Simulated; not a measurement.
Consider the substitution at a C–Zn bond: `O=C[CH2][ZnH]` + H₂S → `O=CCS` + `[ZnH2]`.

Program: an electronic-structure code. Geometries: PBE0-D4/def2-TZVP. ΔE: electronic, gas phase. CCSD(T)/CBS is the MP2 limit (def2-TZVPP, def2-QZVPP) plus CCSD(T) − MP2 in def2-TZVPP, frozen cores. This one scheme is used for every species. Scalar relativity is left out up to krypton. One conformer a species, not always the lowest.

```
        species  SCS-MP2/def2-TZVPP energy (Eh)
`O=C[CH2][ZnH]`                     -1931.77360
            H₂S                      -398.90298
        `O=CCS`                      -551.24558
       `[ZnH2]`                     -1779.40700
```

**Question.** Work out ΔE.

**Answer.** ΔE = (-551.24558) + (-1779.40700) − (-1931.77360) − (-398.90298) = 0.02400 Eh = +63.0 kJ/mol. CCSD(T)/CBS gives +63.2 kJ/mol.

Largest T1 diagnostic among the species: 0.016.

The D4 term adds −3.4 kJ/mol with B3LYP and −1.6 kJ/mol with PBE0; it sums over pairs of atoms, weighted by their polarisabilities, and B3LYP, whose exchange is more repulsive, gets the larger term. In def2-TZVPP, CCSD(T) changes the Hartree–Fock value by +3.6 kJ/mol (the triples alone add −0.4 kJ/mol) and MP2 by +7.6 kJ/mol.

B3LYP here is the variant with VWN-RPA as its local correlation; programs differ in this.

Wall-clock times of runs on species here (3 to 8 atoms): PBE0-D4/def2-TZVPP single point (4 runs), 0.25 to 1.5 s each on 2 to 4 threads; MP2/def2-QZVPP single point, 11 s on 2 threads. They ran on AMD EPYC 9R45 or Intel Xeon 6975P-C (where recorded). Some hosts were shared, and the program was a development build.
